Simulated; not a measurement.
Species: Cs. Configuration: [Xe] 6s1. Method: scalar-relativistic Kohn-Sham, PBEsol, spin-unpolarised, spherical densities, point nucleus; computed with a radial shooting solver on a logarithmic mesh with Libxc functionals.

Local quantities along the radius. ELF = 1/(1 + alpha^2) is the electron localisation function; alpha = (tau - tau_W)/tau_unif compares the Pauli kinetic energy density with that of the uniform gas. tau is taken from the large components.

r (bohr),ELF,alpha
0.0009117,0.999,0.02371
0.001246,0.999,0.02373
0.001715,0.999,0.02452
0.002343,0.999,0.02631
0.003227,0.999,0.02972
0.004409,0.999,0.03556
0.006023,0.998,0.04595
0.008294,0.996,0.06624
0.01133,0.989,0.1076
0.0156,0.959,0.2080
0.02132,0.825,0.4607
0.02912,0.487,1.026
0.04011,0.322,1.452
0.05479,0.522,0.9568
0.07546,0.742,0.5894
0.1031,0.641,0.7478
0.1408,0.336,1.407
0.1939,0.537,0.9283
0.2649,0.762,0.5591
0.3649,0.429,1.153
0.4985,0.278,1.610
0.681,0.758,0.5644
0.9378,0.580,0.8510
1.281,0.270,1.646
1.764,0.686,0.6773
2.41,0.752,0.5742
3.293,0.236,1.800
4.535,0.079,3.417
6.195,0.781,0.5292
8.532,0.998,0.04627
11.66,1.000,0.003628
15.92,1.000,0.0001816

On this mesh the ELF has minima near r = 0.040, 0.14, 0.42, 1.3, 3.9 bohr, which separate the shells, and maxima near 0.075 (0.74), 0.26 (0.76), 0.68 (0.76), 2.1 (0.79).

Self-consistent cycle (total energy in hartree, residual of the potential): 1: -7783.428286, 2e+00; 2: -7783.669079, 2e+00; 3: -7783.794452, 3e-01; 4: -7783.805116, 9e-03; 5: -7783.805133, 3e-03; 6: -7783.805158, 2e-04; 7: -7783.805133, 2e-04; 8: -7783.805133, 2e-05; 9: -7783.805133, 3e-06; 10: -7783.805133, 3e-07; 11: -7783.805133, 2e-07; 12: -7783.805133, 2e-08; 13: -7783.805133, 9e-09.

Run time: the calculation behind this took 0.18 s of wall time on one thread of Arm Neoverse N1. The host was shared with other jobs.
